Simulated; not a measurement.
Ideal-gas functions of Br$_{3}$GeH (`[Br][GeH]([Br])[Br]`) at 500 K and 1 bar, from a frequency run at PBE0-D4/def2-TZVP.

Molar mass 313.33 g/mol, point group C3v (symmetry number 3), electronic degeneracy 1, moments of inertia 591.664, 591.679, 1107.023 u Å². Harmonic wavenumbers (cm⁻¹, unscaled): 91, 91, 127, 279, 333, 333, 684, 684, 2190.

Use S(trans) = R[1.5 ln M + 2.5 ln T − 1.1517]; rotational temperatures θ = 24.2544 K / I; S(rot) = R[ln(√π/σ · √(T³/θAθBθC)) + 1.5]; for each mode x = 1.438777 ν̃/T, S = R[x/(eˣ − 1) − ln(1 − e⁻ˣ)] and H = RT x/(eˣ − 1); 1 cm⁻¹ = 0.0119627 kJ/mol; R = 8.31446 J/(mol·K).

Problem. By hand: the entropy, in J/(mol·K).

Solution. Translation 191.3. Rotation: θ = 0.041, 0.041, 0.0219 K, giving 128.0. Vibration, mode by mode: 19.48, 19.48, 16.73, 10.36, 8.98, 8.98, 3.91, 3.91, 0.11, in all 91.9. Electronic 0.0. Sum 411.2 J/(mol·K).

Problem. By hand: H − E and G − E in kJ/mol, counted from the electronic energy.

Solution. Zero-point energy ½ × 4812 × 0.0119627 = 28.8; thermal vibration 21.1; translation, rotation and pV give 4 RT = 16.6. H − E = 66.5 kJ/mol, and G − E = 66.5 − 500 × 411.2/1000 = -139.1 kJ/mol.

Vibration gives 22 % of the entropy, 55.7 J/(mol·K) of it from the modes under 150 cm⁻¹: soft modes count most, and the harmonic formula is weakest for them.

Wall times of runs on this molecule (5 atoms): PBE0-D4/def2-TZVP relaxation, 21 s; PBE0-D4/def2-TZVP vibrational analysis, 64 s. They ran on 4 threads of Arm Neoverse V2. The hosts were shared, and the program was a development build.
